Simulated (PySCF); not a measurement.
Frontier levels across methods

Species: C₄H₈BF.
Z-matrix (Å and degrees, PBE0-D3(BJ)/def2-SVP geometry), rows numbered from 1:
```
C 
B   1  1.5731
C   2  1.5753  1  122.25
C   2  1.5631  1  121.13  3  -179.95
C   4  1.3372  2  127.11  1    -1.77
F   5  1.3268  4  123.62  2     0.04
H   1  1.0994  2  113.87  3     2.38
H   1  1.1032  2  110.90  3   125.71
H   1  1.1044  2  109.78  3  -119.49
H   3  1.0992  2  114.98  1     2.43
H   3  1.1048  2  110.36  1   125.75
H   3  1.1057  2  109.24  1  -119.48
H   4  1.0964  2  119.82  1   178.72
H   5  1.0969  4  125.43  2  -179.72
```

Basis pcSseg-1 throughout (PySCF), one geometry. Geometry: PBE0-D3(BJ)/def2-SVP; no solvent, vibrations or thermal averaging.

Task: How do the orbital energies, the gap and the dipole change with the method?

Result: 
```csv
method,kind,HOMO (eV),LUMO (eV),gap (eV),μ (D),SCF cycles
BLYP,GGA,-6.48,-2.09,4.39,1.28,14
B97-D,GGA,-6.59,-2.10,4.49,1.28,14
OPBE,GGA,-6.61,-2.12,4.49,1.23,15
PBE,GGA,-6.65,-2.24,4.40,1.27,14
KT3,GGA,-6.66,-2.19,4.47,1.25,14
KT2,GGA,-6.68,-2.26,4.42,1.28,14
BP86,GGA,-6.75,-2.33,4.42,1.28,14
LDA,LDA,-6.84,-2.48,4.36,1.31,14
B97-2,global hybrid,-7.58,-1.34,6.24,1.34,14
B3LYP,global hybrid,-7.60,-1.52,6.08,1.35,14
PBE0,global hybrid,-7.84,-1.33,6.52,1.35,14
mPW1PW91,global hybrid,-7.87,-1.34,6.53,1.36,14
BHandHLYP,global hybrid,-8.87,-0.26,8.61,1.45,12
CAM-B3LYP,range-separated hybrid,-9.16,-0.19,8.97,1.37,12
wB97X-D,range-separated hybrid,-9.71,0.50,10.21,1.36,13
HF,Hartree–Fock,-10.39,2.41,12.81,1.55,11
LC-wPBE,range-separated hybrid,-10.53,0.93,11.46,1.35,13
```

The HOMO spans 4.05 eV, from BLYP down to LC-wPBE, and the gap runs from 4.36 eV (LDA) to 12.81 eV (HF). Over the methods BLYP (0 %), B97-D (0 %), OPBE (0 %), PBE (0 %), KT3 (0 %), KT2 (0 %), BP86 (0 %), LDA (0 %), B97-2 (21 %), B3LYP (20 %), PBE0 (25 %), mPW1PW91 (25 %), BHandHLYP (50 %), HF (100 %), a straight line through the gap against the share of exact exchange rises by 0.84 eV for each 10 % (correlation coefficient 1.000). The dipole ranges from 1.23 D (OPBE) to 1.55 D (HF). This basis has no diffuse functions.

Time and hardware: 17 timed runs behind this (inputs of 14 atoms) took 9.9 to 30 s of wall time each (median 21 s), on one thread of Arm Neoverse N1 or Intel Xeon Platinum 8488C. Among them: BHandHLYP/pcSseg-1 NMR shielding, 9.9 s; PBE0/pcSseg-1 NMR shielding, 10 s; CAM-B3LYP/pcSseg-1 NMR shielding, 14 s; BLYP/pcSseg-1 NMR shielding, 28 s; BP86/pcSseg-1 NMR shielding, 28 s; OPBE/pcSseg-1 NMR shielding, 30 s. The times give a sense of scale, and aren't a controlled comparison. The hosts were shared with other jobs.
